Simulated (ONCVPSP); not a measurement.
**Configuration tests for uranium (U) (ONCV)**

```json
{
  "Element": "U (Z = 92)",
  "Generator": "ONCVPSP 4.0.1",
  "Type": "optimised norm-conserving Vanderbilt (ONCV)",
  "Functional": "PBEsol",
  "Relativity": "scalar-relativistic",
  "Frozen core": "[Xe] 4f14 5d10",
  "Valence charge": "14",
  "Reference configuration": "5f3 6s2 6p6 6d1 7s1.75 (charge +0.25)",
  "Partial waves": "6s+7s: rc 2.70 bohr, ncon 5, nbas 8, qcut 5.8 1/bohr, 2 projectors; 6p: rc 3.00 bohr, ncon 4, nbas 7, qcut 4.3 1/bohr, 2 projectors, debl 1 Ha; 6d: rc 5.32 bohr, ncon 3, nbas 8, qcut 4.8 1/bohr, 2 projectors, debl 1.4 Ha; 5f: rc 1.80 bohr, ncon 4, nbas 8, qcut 11.4 1/bohr, local",
  "Local potential": "the f channel",
  "Core correction": "Teter function, fcfact 2.25, rcfact 1.7"
}
```

Energies are relative to the spin-unpolarised reference configuration 5f3 6s2 6p6 6d1 7s1.75; without spin polarisation the order of configurations can differ from experiment.

| valence configuration | charge | ΔE all-electron (eV) | error AE − PS (meV) |
| --- | --- | --- | --- |
| 5f3 6s2 6p6 6d1 7s0 | +2 | 17.563 | -25 |
| 5f2 6s2 6p6 6d2 7s1 | +1 | 8.145 | -190 |

Question: What are ΔE and the potential's error for 5f3 6s2 6p6 6d1 7s2?

Answer: ΔE = -1.216 eV all-electron; the error (AE − PS) is +0.6 meV.

Question: What are ΔE and the potential's error for 5f3 6s2 6p6 6d1 7s1?

Answer: ΔE = 5.530 eV all-electron; the error (AE − PS) is -4.7 meV.

Levels in the configuration 5f3 6s2 6p6 6d1 7s0:

| level | all-electron (eV) | pseudo (eV) |
| --- | --- | --- |
| 5f | -16.359 | -16.425 |
| 6s | -61.023 | -61.071 |
| 6p | -36.306 | -36.319 |
| 6d | -14.159 | -14.139 |

Note: ghosts flagged at negative energy: s at -171.8 eV, p at -29.7 eV, d at -20.8 eV; no localised positive-energy state flagged. A true bound ghost makes a file unfit for plane-wave use.

The ONCVPSP run behind this took 7.2 s of wall time on one thread (processor not recorded).
